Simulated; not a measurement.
Program: an electronic-structure code.

Input file:

```yaml
crystal:
  lattice:
    - [10.47, 0.0, 0.0]
    - [5.235, 7.403408, 0.0]
    - [0.0, 0.0, 16.935605]
  atoms:
    - { symbol: Li, position: [0.0, 0.0, 0.0590472] }
    - { symbol: Li, position: [0.3333333, 0.0, 0.0590472] }
    - { symbol: Li, position: [0.6666667, 0.0, 0.0590472] }
    - { symbol: Li, position: [0.0, 0.3333333, 0.0590472] }
    - { symbol: Li, position: [0.3333333, 0.3333333, 0.0590472] }
    - { symbol: Li, position: [0.6666667, 0.3333333, 0.0590472] }
    - { symbol: Li, position: [0.0, 0.6666667, 0.0590472] }
    - { symbol: Li, position: [0.3333333, 0.6666667, 0.0590472] }
    - { symbol: Li, position: [0.6666667, 0.6666667, 0.0590472] }
    - { symbol: Li, position: [-0.17298324, 0.32652498, 0.18552353] }
    - { symbol: Li, position: [0.35873776, 0.33219842, 0.31459121] }
    - { symbol: Li, position: [0.50449757, 0.32603178, 0.18007544] }
    - { symbol: Li, position: [-0.15162701, 0.63326302, 0.19634974] }
    - { symbol: Li, position: [0.17173223, 0.66892027, 0.19443639] }
    - { symbol: Li, position: [0.49551476, 0.66835819, 0.19312955] }
    - { symbol: Li, position: [-0.16260044, 0.98557476, 0.19361113] }
    - { symbol: Li, position: [0.15481319, 1.02512667, 0.19757978] }
    - { symbol: Li, position: [0.51053252, 0.98668099, 0.19465195] }
    - { symbol: Li, position: [-0.01697756, 0.047339, 0.33377711] }
    - { symbol: Li, position: [0.29495391, 0.06021932, 0.33437656] }
    - { symbol: Li, position: [0.67389161, -0.00710374, 0.33181816] }
    - { symbol: Li, position: [0.17791411, 0.32997425, 0.19033741] }
    - { symbol: Li, position: [0.52092135, 0.32799468, 0.45287095] }
    - { symbol: Li, position: [0.65813846, 0.33118726, 0.3094001] }
    - { symbol: Li, position: [0.02131119, 0.6041025, 0.33240661] }
    - { symbol: Li, position: [0.33595715, 0.67078882, 0.33230824] }
    - { symbol: Li, position: [0.701446, 0.61293006, 0.33383156] }
    - { symbol: Ga, position: [-0.00423458, 0.32982916, 0.29423388] }
basis:
  ecutwfc: 420.0
kpoints:
  mp_grid: { grid: [3, 3, 1] }
hamiltonian:
  xc: lda
scf:
  occupations: { method: gaussian, width: 0.05 }
  lower_state_search: "off"
neb:
  images: 7
  f_tol: 0.05
  initial_path: linear
  max_iterations: 65
  constraints: [{ sites: [0, 1, 2, 3, 4, 5, 6, 7, 8] }]
  final_atoms:
    - { symbol: Li, position: [0.0, 0.0, 0.0590472] }
    - { symbol: Li, position: [0.3333333, 0.0, 0.0590472] }
    - { symbol: Li, position: [0.6666667, 0.0, 0.0590472] }
    - { symbol: Li, position: [0.0, 0.3333333, 0.0590472] }
    - { symbol: Li, position: [0.3333333, 0.3333333, 0.0590472] }
    - { symbol: Li, position: [0.6666667, 0.3333333, 0.0590472] }
    - { symbol: Li, position: [0.0, 0.6666667, 0.0590472] }
    - { symbol: Li, position: [0.3333333, 0.6666667, 0.0590472] }
    - { symbol: Li, position: [0.6666667, 0.6666667, 0.0590472] }
    - { symbol: Li, position: [-0.16260044, 0.31890809, 0.19361113] }
    - { symbol: Li, position: [0.29495391, 0.39355265, 0.33437656] }
    - { symbol: Li, position: [0.51053252, 0.32001432, 0.19465195] }
    - { symbol: Li, position: [-0.17298324, 0.65985831, 0.18552353] }
    - { symbol: Li, position: [0.17791411, 0.66330758, 0.19033741] }
    - { symbol: Li, position: [0.50449757, 0.65936511, 0.18007544] }
    - { symbol: Li, position: [-0.15162701, 0.96659635, 0.19634974] }
    - { symbol: Li, position: [0.17173223, 1.0022536, 0.19443639] }
    - { symbol: Li, position: [0.49551476, 1.00169152, 0.19312955] }
    - { symbol: Li, position: [0.02131119, -0.06256417, 0.33240661] }
    - { symbol: Li, position: [0.33595715, 0.00412215, 0.33230824] }
    - { symbol: Li, position: [0.701446, -0.05373661, 0.33383156] }
    - { symbol: Li, position: [0.15481319, 0.35846, 0.19757978] }
    - { symbol: Li, position: [0.67389161, 0.32622959, 0.33181816] }
    - { symbol: Li, position: [0.67389161, 0.32622959, 0.33181816] }
    - { symbol: Li, position: [-0.01697756, 0.38067233, 0.33377711] }
    - { symbol: Li, position: [0.35873776, 0.66553175, 0.31459121] }
    - { symbol: Li, position: [0.65813846, 0.66452059, 0.3094001] }
    - { symbol: Ga, position: [-0.00423458, 0.66316249, 0.29423388] }
  order_check: true
```

Run as:

```bash
$ dft run input.yaml --threads 4 --pin off --max-ram 10240MiB --backend cpu --events-out ev --progress --plain --runs-dir out
```

What happens?

The input was rejected before any iteration.

```
Error: invalid value for `neb.final_atoms`: atoms 22 and 23 coincide, 0.00e0 Å apart — within crystal.symmetry.tolerance (1e-5 of a cell vector) on every axis, the bar that crystal.atoms meet: set the two apart
```
